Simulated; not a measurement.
Results of a calculation; reference values are marked as such.
Task: Spin polarisation of the 5f2 shell in Pa3+. Start: [Rn] 5f(up 1, down 1); electrons of 5f are moved from spin down to spin up, other shells keep equal spins. Level of theory: scalar-relativistic Kohn-Sham, PBE, spin-polarised, spherical densities, finite nucleus; Fermi nuclear charge, rms radius of each element as measured or else 0.836 A^(1/3) + 0.57 fm (a radial shooting solver on a logarithmic mesh with Libxc functionals). Estimate the energy gained and the exchange splitting at a moment of 2 Bohr magnetons.

Result: At moment 2 the spin-polarisation energy is -0.555 eV and the 5f exchange splitting 1.111 eV, that is 0.556 eV per Bohr magneton; E = -I m^2/4 would give I = 0.555 eV.

Timing: of two timed runs behind this, the shorter took 0.42 s of wall time and the longer 0.43 s, on one thread (processor not recorded).
